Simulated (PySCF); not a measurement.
Positional isomers: n-butane trifluoromethyl+silyl. All species are isolated molecules in the gas phase. One relaxed conformer stands for each flexible species; it need not be the lowest. Strings in code marks are SMILES.

The numbers are results of B3LYP-D3(BJ)/def2-TZVP // B3LYP-D3(BJ)/def2-SVP run with PySCF, not measurements. All candidates: neutral, multiplicity 1. B3LYP has the VWN-RPA correlation part, as in Gaussian. Delta-SCF ions had no search for a lower state. Excitations are Tamm–Dancoff values on a coarser integration grid. The basis has no diffuse functions, so Rydberg states are missing or too high.

| Property | Value |
|---|---|
| vertical ionisation energy (Delta-SCF) | 10.82 eV |
| S1 excitation (TDA) | 8.29 eV |
| T1 excitation (TDA) | 7.72 eV |

Q: Say which member has these values.
(A) `C[C@@H]([SiH3])CCC(F)(F)F` (Si–C–C–C torsion -63°, C–C–C–C torsion -176°)
(B) `CCC[C@@H]([SiH3])C(F)(F)F` (C–C–C–C torsion 176°, C–C–C–Si torsion 59°)
(C) `CC[C@@H]([SiH3])CC(F)(F)F` (C–C–C–Si torsion -63°, Si–C–C–C torsion -64°)
(D) `C[C@@H](CC[SiH3])C(F)(F)F` (C–C–C–C torsion -64°, C–C–C–Si torsion -177°)

A: B, `CCC[C@@H]([SiH3])C(F)(F)F` (C–C–C–C torsion 176°, C–C–C–Si torsion 59°). The others give `CC[C@@H]([SiH3])CC(F)(F)F` (C–C–C–Si torsion -63°, Si–C–C–C torsion -64°): 10.39 eV, 7.83 eV, 7.37 eV; `C[C@@H](CC[SiH3])C(F)(F)F` (C–C–C–C torsion -64°, C–C–C–Si torsion -177°): 10.62 eV, 7.94 eV, 7.45 eV; `C[C@@H]([SiH3])CCC(F)(F)F` (Si–C–C–C torsion -63°, C–C–C–C torsion -176°): 10.35 eV, 7.61 eV, 7.13 eV
